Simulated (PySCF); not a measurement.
H5AlAsF (SMILES [AsH3].[F][AlH2]), singlet, geometry from GFN2-xTB (such geometries of metal compounds can be far from the true shape).

Here is a job for PySCF.
```python
from pyscf import gto, scf, mcscf, mrpt
import numpy

mol = gto.Mole()
mol.atom = '''
    Al   -0.63461680    0.35305408    1.39227865
    H     0.32736842   -0.61288172    2.13453058
    H    -2.13096013    0.01255568    1.26450329
    F    -0.14279353    1.92450181    1.27803235
    As    0.26044589   -0.55073326   -0.89851403
    H     1.66900819   -0.33905118   -0.45636526
    H     0.71074516   -0.79555618   -2.31572749
    H     0.36428399   -2.00108840   -0.57789160
'''
mol.basis = '6-31g'
mol.verbose = 3
mol.build()

mf = scf.RHF(mol)
mf.kernel()
mc = mcscf.CASCI(mf, 6, 4)
mc.fix_spin_(ss=0.0)
mc.kernel()
occ = numpy.linalg.eigvalsh(mc.fcisolver.make_rdm1(mc.ci, mc.ncas, mc.nelecas))[::-1]
ss = mc.fcisolver.spin_square(mc.ci, mc.ncas, mc.nelecas)[0]
print('natural occupations', occ.round(4), ' <S^2>', round(ss, 4))
e2 = mrpt.NEVPT(mc).kernel()
print('E(NEVPT2) = %.10f' % (mc.e_tot + e2))
```

**Question.** What does this run give for the nuclear repulsion energy, total energy, SCF-reference HOMO energy, SCF-reference HOMO-LUMO gap, SCF-reference dipole moment, number of basis functions?

**Answer.** 
The nuclear repulsion energy comes out as 241.3791 Eh, the total energy is -2578.4632 Eh and the SCF-reference HOMO energy is -11.39 eV. The SCF-reference HOMO-LUMO gap is 13.29 eV and the SCF-reference dipole moment is 4.37 D. The number of basis functions is 59.
